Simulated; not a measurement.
Consider the substitution at a C–O bond: `C[O][SnH]([CH3])[O]CC(F)(F)F` + `[OH][Hf]([F])([F])[F]` → `FC(F)(F)C[O][Hf]([F])([F])[F]` + `C[O][SnH]([CH3])[OH]`.

Program: an electronic-structure code. Geometries: PBE0-D4/def2-TZVP. ΔE: electronic, gas phase. CCSD(T)/CBS is the MP2 limit (def2-TZVPP, def2-QZVPP) plus CCSD(T) − MP2 in def2-TZVPP, frozen cores. Functionals use def2-TZVPP. B3LYP here is the variant with VWN-RPA as its local correlation; programs differ in this. Elements past krypton have def2 core potentials. For Hf, Sn outer-core shells are correlated without core-valence functions, which leaves a few kJ/mol of doubt a bond. One conformer a species, not always the lowest.

`C[O][SnH]([CH3])[O]CC(F)(F)F`:

Z-matrix (Å, degrees):
```
C
O 1 1.406
H 1 1.095 2 108.7
H 1 1.096 2 111.4 3 119.1
H 1 1.098 2 113.2 3 -119.7
Sn 2 1.958 1 122.8 3 147.8
O 6 1.984 2 104.6 1 95.8
C 6 2.112 2 107.8 1 -154.9
H 6 1.706 2 108.6 1 -21.5
C 7 1.384 6 122.6 2 -28.4
H 8 1.090 6 108.1 2 -30.6
H 8 1.090 6 109.1 2 -149.6
H 8 1.089 6 110.9 2 89.5
C 10 1.515 7 112.2 6 -81.3
H 10 1.096 7 109.6 6 160.4
H 10 1.099 7 113.6 6 39.7
F 14 1.333 10 112.7 7 -59.9
F 14 1.339 10 110.8 7 179.3
F 14 1.348 10 111.1 7 60.1
```

`[OH][Hf]([F])([F])[F]`:

```xyz
6

O     1.417   -0.023   -0.232
Hf   -0.459    0.008    0.072
F    -0.829    0.677    1.818
F    -1.311    1.130   -1.212
F    -1.175   -1.753   -0.077
H     2.358   -0.039   -0.370
```

`FC(F)(F)C[O][Hf]([F])([F])[F]`:

```xyz
12

F     1.138    1.635   -0.948
C     0.357    1.770    0.128
F     0.764    2.849    0.803
F    -0.885    1.998   -0.307
C     0.421    0.547    1.022
O     0.004   -0.578    0.343
Hf   -0.607   -1.987   -0.795
F    -2.378   -1.634   -1.395
F     0.545   -2.172   -2.298
F    -0.600   -3.614    0.196
H    -0.216    0.742    1.891
H     1.456    0.443    1.362
```

`C[O][SnH]([CH3])[OH]`:

```xyz
13

C     0.535   -1.288    1.850
O     0.355   -0.043    1.229
Sn   -0.565    0.131   -0.500
C     0.706    1.044   -1.925
O    -1.975    1.454   -0.170
H     0.574   -1.140    2.935
H     1.477   -1.762    1.544
H    -0.278   -1.999    1.643
H    -1.246   -1.409   -0.824
H     1.400    0.317   -2.346
H     0.102    1.478   -2.721
H     1.266    1.834   -1.424
H    -2.353    1.382    0.709
```

| level | ΔE (kJ/mol) |
| --- | --- |
| r2SCAN-D4 | 8.8 |
| B3LYP-D4 | 8.7 |
| ωB97X-V | 10.7 |
| HF/def2-TZVPP | 0.4 |
| MP2/def2-TZVPP | 7.5 |
| SCS-MP2/def2-TZVPP | 5.5 |
| HF/def2-QZVPP | -0.2 |
| HF/CBS(def2) | -0.3 |

(1) What does CCSD(T)/CBS give? (Estimate.)

Largest T1 diagnostic among the species: 0.016.

Answers

(1) The calculation gave: +10.9 kJ/mol. The listed levels differ from it by -2.1, -2.2, -0.2, -10.5, -3.4, -5.4, -11.1, -11.2 kJ/mol.

The D4 term adds +8.2 kJ/mol with B3LYP and +4.9 kJ/mol with PBE0; it sums over pairs of atoms, weighted by their polarisabilities, and B3LYP, whose exchange is more repulsive, gets the larger term. In def2-TZVPP, CCSD(T) changes the Hartree–Fock value by +6.9 kJ/mol (the triples alone add +1.0 kJ/mol) and MP2 changes it by +7.1 kJ/mol.

CCSD(T)/CBS has its own doubt, a few kJ/mol and more with outer-core shells, so smaller differences from it don't rank the levels.

Wall-clock times of runs on species here (6 to 19 atoms): PBE0-D4/def2-TZVPP single point (4 runs), 1.2 to 47 s each on 2 to 6 threads, plus one NVIDIA H100 GPU for 3 of the runs; r2SCAN-D4/def2-TZVPP single point (4 runs), 2.3 to 29 s each on 2 to 6 threads, plus one NVIDIA H100 GPU for 3 of the runs; wB97X-V/def2-TZVPP single point (4 runs), 3.4 to 28 s each on 2 to 6 threads, plus one NVIDIA H100 GPU for 3 of the runs; MP2/def2-QZVPP single point (4 runs), 5.5 to 9.5 s each on 2 to 6 threads, plus one NVIDIA H100 GPU for 3 of the runs; PBE0-D4/def2-TZVP relaxation (4 runs), 7.5 s to 2.2 min each on 2 to 6 threads, plus one NVIDIA H100 GPU for 3 of the runs; PBE0-D4/def2-TZVP vibrational analysis (2 runs), 41 s to 2.6 min each on 2 to 4 threads, plus one NVIDIA H100 GPU for one of the runs. They ran on AMD EPYC 7R13 or Intel Xeon at 2.6 GHz (where recorded). Some hosts and some GPUs were shared, so the times are rough. The program was a development build.
